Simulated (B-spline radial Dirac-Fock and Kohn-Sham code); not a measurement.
## Magnetic form factor of the 5d shell of Pa¹⁶⁺

System: Pa¹⁶⁺ in the configuration [Xe] 4f14 5d7.

Method: relativistic Hartree-Fock (Dirac-Fock) wave functions, averaged over the configuration. Computed with a radial finite-basis atomic code. ⟨j_K⟩ is the integral of the 5d radial density with the spherical Bessel function j_K(4πsr), s = sin θ/λ.

```csv
s (Å⁻¹),⟨j0⟩,⟨j2⟩,⟨j4⟩
0,1.0000,0.0000,0.0000
0.05,0.9855,0.0058,0.0000
0.1,0.9433,0.0225,0.0002
0.15,0.8762,0.0483,0.0009
0.2,0.7890,0.0808,0.0026
0.25,0.6877,0.1166,0.0060
0.3,0.5786,0.1524,0.0114
0.35,0.4679,0.1850,0.0192
0.4,0.3615,0.2118,0.0294
0.45,0.2640,0.2309,0.0418
0.5,0.1788,0.2413,0.0557
0.6,0.0523,0.2358,0.0854
0.7,-0.0160,0.2018,0.1115
0.8,-0.0374,0.1519,0.1284
0.9,-0.0292,0.0992,0.1331
1,-0.0074,0.0534,0.1261
1.1,0.0161,0.0197,0.1100
1.2,0.0344,-0.0008,0.0886
1.4,0.0481,-0.0106,0.0445
1.6,0.0387,0.0011,0.0128
```

Radial moments of the shell: ⟨r²⟩ = 0.7893, ⟨r⁴⟩ = 0.8859, ⟨r⁶⟩ = 1.314 in powers of bohr.
